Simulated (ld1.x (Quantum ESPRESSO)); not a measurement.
Pseudopotential generation for plutonium (Pu): PAW, PBE, scalar-relativistic.

| Item | Value |
| --- | --- |
| Element | plutonium (Pu) |
| Generator | ld1.x (Quantum ESPRESSO) 7.5 |
| Type | PAW |
| Functional | PBE |
| Relativity | scalar-relativistic |
| Frozen core | [Xe] 4f14 5d10 |
| Valence charge | 16 |
| Reference configuration | 5f6 6s2 6p6 6d0 7s2 7p0 |
| Partial waves | 6s (bound): rcut 2.00, rcutus 2.30 bohr; 7s (bound): rcut 2.00, rcutus 2.30 bohr; 6p (bound): rcut 2.30, rcutus 2.60 bohr; 7p (bound, empty): rcut 2.30, rcutus 2.60 bohr; 6d (bound, empty): rcut 2.15, rcutus 2.55 bohr; 6d channel at 2.6 Ry: rcut 2.15, rcutus 2.55 bohr; 5f (bound): rcut 1.40, rcutus 1.75 bohr; 5f channel at 2.4 Ry: rcut 1.40, rcutus 1.75 bohr |
| Local potential | all-electron potential smoothed inside 2.20 bohr (lloc = -1) |
| Core correction | a·sin(br)/r model core inside 1.10 bohr |
| Augmentation charge | PSQ, radius 1.25 bohr |

Calculated quality:

```json
{
  "Cutoffs needed": "45 Ry and 80 Ry (the cutoffs (Ry, on a coarse ladder) from which the occupation-weighted sum of valence levels, in a spherical-Bessel basis at the reference potential, stays within 10 and 1 mRy of its value at 400 Ry)",
  "Ghost test": "no extra level below or beside the all-electron valence levels (s, p, d, f tested) (spherical-Bessel basis up to 400 Ry, 20 bohr box)",
  "Largest excitation error": "+32 meV (all-electron minus pseudo) for 5f5 6s2 6p6 6d0 7s2 7p0, out of 7 test configurations",
  "Lowest eigenvalue of the overlap operator": "0.01 (p channel)",
  "Density cutoff estimated by the generator": "350 Ry"
}
```

Generation and tests took about 5.7 s on one core of a shared server CPU.
